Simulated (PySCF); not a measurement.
**How ionic is MAt along group 14?**

r²SCAN in PySCF with def2-SVP on every atom (core potentials on Sn, Pb, At), for the lowest determinant that a PBE0 search found; no spin–orbit coupling. A negative dipole means M(+)At(−).

```tsv
M	state (unpaired electrons)	Re (Å)	μ (D)
C	doublet (π ↑)	2.163	2.03
Ge	doublet (π ↑)	2.628	-0.77
Sn	doublet (π ↑)	2.826	-1.87
Pb	doublet (π ↑)	2.912	-2.85
```

Task: Give the ionic character |μ|/(e·Re) of each, with 1 e·Å = 4.803 D, and the positive end.

Result: AtC 20 % (At positive), GeAt 6 % (Ge positive), SnAt 14 % (Sn positive), AtPb 20 % (Pb positive). Lone pairs and polarisation enter μ too, so this number is only a rough measure of charge transfer.

These are scalar-relativistic numbers at best; spin–orbit coupling would shift them, the dissociation energy most. States were picked by a PBE0 search and need not be the measured ground states.
